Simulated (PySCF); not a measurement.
# Ionisation energy of Rn⁶²⁺ by level of theory

Rn⁶²⁺ [Ar] 3d6 (5D) → Rn⁶³⁺ [Ar] 3d5 (6S), as a difference of total energies. Calculation: PySCF 2.14, in an uncontracted even-tempered set (17 s from 18 bohr⁻², ratio 2.5; 13 p from 23 bohr⁻², ratio 2.5; 7 d from 23 bohr⁻², ratio 2.5; 4 f from 88 bohr⁻², ratio 2.7; 3 g from 130 bohr⁻², ratio 2.7); the spin-free X2C one-electron Hamiltonian (Gaussian nucleus). Correlated levels: outer shells: [Ne] frozen; virtual orbitals above 40 to 60 times the deepest correlated orbital energy dropped. The calculations carry no spin-orbit coupling.

```json
{"method": "UHF", "ionisation energy (eV)": "6845.8"}
{"method": "LDA", "ionisation energy (eV)": "6847.1"}
{"method": "PBE", "ionisation energy (eV)": "6849.1"}
{"method": "PBE0", "ionisation energy (eV)": "6848.9"}
{"method": "r2SCAN", "ionisation energy (eV)": "6849.6"}
{"method": "B3LYP", "ionisation energy (eV)": "6849.4"}
{"method": "BP86", "ionisation energy (eV)": "6850.3"}
{"method": "MP2 (outer shells)", "ionisation energy (eV)": "6847.1"}
{"method": "SCS-MP2 (outer shells)", "ionisation energy (eV)": "6847.4"}
```

Spin-orbit coupling is strong in these open shells (close to jj coupling). The scalar numbers leave it out and a first-order estimate fails, so it can dominate the gap to the real levels.

Breit and QED terms and the two-electron picture change are absent.

For comparison: 6807 ± 15 eV (theoretical estimate listed by NIST; NIST Atomic Spectra Database, ionization energies).
